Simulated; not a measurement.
Cu(NH3)(CN) (CH₃CuN₂). Total charge 0; singlet. Geometry r2SCAN-D4/def2-SVP.

Cartesian coordinates in Å:
```
Cu 0.510 -0.010 0.289
N -1.176 0.022 -0.667
H -1.854 0.659 -0.239
H -1.623 -0.899 -0.698
H -1.066 0.325 -1.639
C 2.095 -0.039 1.188
N 3.113 -0.058 1.766
```

LC-ωPBE has ω = 0.4 bohr⁻¹.

(1) Estimate the orbital energies around the gap (eV) with BLYP-D4/def2-TZVP, r2SCAN-D4/def2-TZVPD, r2SCAN0-D4/def2-TZVP, LC-ωPBE/def2-TZVP, ωB97M-V/def2-TZVP.

## Answers

(1) 
```
orbital  BLYP-D4/def2-TZVP  r2SCAN-D4/def2-TZVPD  r2SCAN0-D4/def2-TZVP  LC-ωPBE/def2-TZVP  ωB97M-V/def2-TZVP
 HOMO−5              -6.80                 -7.27                 -8.81             -11.45             -11.09
 HOMO−4              -6.14                 -6.37                 -8.44             -11.01             -10.90
 HOMO−3              -6.14                 -6.37                 -8.44             -11.01             -10.90
 HOMO−2              -5.89                 -6.16                 -7.65             -10.22              -9.87
 HOMO−1              -5.89                 -6.16                 -7.65             -10.22              -9.87
   HOMO              -5.76                 -5.90                 -7.28              -9.99              -9.69
   LUMO              -1.89                 -1.45                 -0.62               0.89               0.24
 LUMO+1              -0.06                 -0.56                  1.05               3.08               2.48
 LUMO+2              -0.06                 -0.56                  1.05               3.08               2.70
 LUMO+3               0.50                  1.02                  2.00               3.12               2.70
 LUMO+4               0.50                  1.03                  2.14               3.58               3.10
 LUMO+5               0.86                  1.03                  2.14               3.58               3.10
```

Wall times with 7 atoms in the input: BLYP-D4/def2-TZVP single point, 1.2 s; LC-wPBE/def2-TZVP single point, 1.4 s; r2SCAN0-D4/def2-TZVP single point, 2.6 s; r2SCAN-D4/def2-TZVPD single point, 2.9 s; wB97M-V/def2-TZVP single point, 4.7 s. They ran on 4 threads of Arm Neoverse V2. Launch command: `dft run in.yaml --threads 4 --pin off --events-out ev --progress --plain --max-ram 3916MiB`. Each time covers all that its run computed. The hosts were shared, and the program was a development build.
